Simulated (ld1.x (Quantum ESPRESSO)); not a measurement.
**Building the RRKJ potential for tantalum (Ta) (Wu–Cohen, non-relativistic).**

Input for ld1.x (Quantum ESPRESSO) 7.5:

```
&input
   title='Ta', zed=73., rel=0, dft='WC', iswitch=3,
   config='[Xe] 4f14 5d3 6s2 6p0',
   nld=3, rlderiv=4.55, eminld=-2.0, emaxld=5.0, deld=0.02
 /
 &inputp
   pseudotype=2, tm=.false., lloc=1,
   nlcc=.false.,
   file_pseudopw='Ta.UPF', file_wfcaegen='ae.wfc', file_wfcncgen='nc.wfc', file_beta='beta', file_chi='chi'
 /
3
6S  1  0   2.00   0.00  2.35  2.35  0.0
5D  3  2   3.00   0.00  2.40  2.40  0.0
6P  2  1   0.00   0.00  4.20  4.20  0.0
 &test
   configts(1)='5d3 6s2 6p0'
 /
```

Command:

```bash
ld1.x < Ta.in > Ta.out
```

Output (shortened: banner, matrices, multipoles, cross overlaps and the repeated all-electron block are left out):

```
[... start of the log left out ...]

     normalization and overlap integrals

     s(1S/1S) =  1.000000  <r> =   0.0208  <r2> =    0.0006  r(max) =   0.0137
     s(2S/2S) =  1.000000  <r> =   0.0877  <r2> =    0.0090  r(max) =   0.0750
     s(2P/2P) =  1.000000  <r> =   0.0742  <r2> =    0.0067  r(max) =   0.0584
     s(3S/3S) =  1.000000  <r> =   0.2232  <r2> =    0.0567  r(max) =   0.2064
     s(3P/3P) =  1.000000  <r> =   0.2132  <r2> =    0.0525  r(max) =   0.1939
     s(4S/4S) =  1.000000  <r> =   0.4989  <r2> =    0.2806  r(max) =   0.4651
     s(4P/4P) =  1.000000  <r> =   0.5067  <r2> =    0.2918  r(max) =   0.4651
     s(3D/3D) =  1.000000  <r> =   0.1871  <r2> =    0.0409  r(max) =   0.1529
     s(5S/5S) =  1.000000  <r> =   1.2041  <r2> =    1.6302  r(max) =   1.0747
     s(5P/5P) =  1.000000  <r> =   1.3418  <r2> =    2.0443  r(max) =   1.1730
     s(4D/4D) =  1.000000  <r> =   0.5255  <r2> =    0.3199  r(max) =   0.4651
     s(4F/4F) =  1.000000  <r> =   0.6179  <r2> =    0.4809  r(max) =   0.4315
     s(5D/5D) =  1.000000  <r> =   2.1343  <r2> =    5.5624  r(max) =   1.5443
     s(6S/6S) =  1.000000  <r> =   3.6065  <r2> =   14.8167  r(max) =   3.0711
     s(6P/6P) =  1.000000  <r> =   4.9542  <r2> =   28.6800  r(max) =   3.9434

     ------------------------ End of All-electron run ------------------------

     --------------------- Generating NC pseudopotential ---------------------

      Generating local pot.: lloc=1, matching radius rcloc =   4.2000
     Message from routine compute phi:
     negative determinant

      ld=   0.549918 f2ae  0.552569 faenor  0.140631
           0        1274        1273   100.43799368706843

 %%%%%%%%%%%%%%%%%%%%%%%%%%%%%%%%%%%%%%%%%%%%%%%%%%%%%%%%%%%%%%%%%%%%%%%%%%%%%%
     Error in routine compute_chi (1):
     n is too large
 %%%%%%%%%%%%%%%%%%%%%%%%%%%%%%%%%%%%%%%%%%%%%%%%%%%%%%%%%%%%%%%%%%%%%%%%%%%%%%

     stopping ...
```

The run stopped because the Bessel-function wave could not be built (negative determinant in compute_phi), and the routine for χ then failed on it.

The run took about 0.12 s on one core of a shared server CPU.
